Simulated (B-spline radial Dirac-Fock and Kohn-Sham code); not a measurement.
**M4 emission of Cm³⁺**

System: curium as Cm³⁺, configuration 1s2 2s2 2p6 3s2 3p6 3d10 4s2 4p6 4d10 4f14 5s2 5p6 5d10 5f7 6s2 6p6, inside a Watson sphere of charge -3 and radius 2.7 Å (a model of the Madelung potential; inside it an electron's potential energy is raised by 16.0 eV).

The run's input, task.json:

```json
{"items": [{
  "Z": 96,
  "q": 3,
  "cfg": [[1, 0, 2], [2, 0, 2], [2, 1, 6], [3, 0, 2], [3, 1, 6], [3, 2, 10], [4, 0, 2], [4, 1, 6], [4, 2, 10], [4, 3, 14], [5, 0, 2], [5, 1, 6], [5, 2, 10], [5, 3, 7], [6, 0, 2], [6, 1, 6]],
  "A": 247,
  "rrms": 5.8153,
  "watson": [-3, 2.7],
  "do": ["binding", "quiet", "decay"],
  "holes": ["K", "L1", "L2", "L3", "M1", "M2", "M3", "M4", "M5", "N1", "N2", "N3", "N4", "N5", "N6", "N7"]
}]}
```

Run with: `python xray_run.py task.json out`

The computed values come from a radial atomic solver: one-electron (LDA, Dirac) transition rates at Dirac-Fock energies.

| line | multipole | energy (eV) | width (meV) | share (%) |
| --- | --- | --- | --- | --- |
| M4-N2 | E1 | 2718.1 | 9.45 | 3.92 |
| M4-N3 | E1 | 3013.6 | 0.781 | 0.324 |
| M4-N6 | E1 | 3738.8 | 217 | 89.7 |
| M4-O2 | E1 | 3912.7 | 2.27 | 0.939 |
| M4-O3 | E1 | 3985.1 | 0.189 | 0.0783 |
| M4-P2 | E1 | 4197.1 | 0.409 | 0.169 |
| M4-O6 | E1 | 4225.6 | 11.5 | 4.78 |

The listed lines hold 100.0 % of the radiative rate. The radiative width is 0.241 eV in the length form and 0.243 eV in the velocity form; the two differ because the transition energies are not eigenvalue differences of the potential that gave the orbitals.
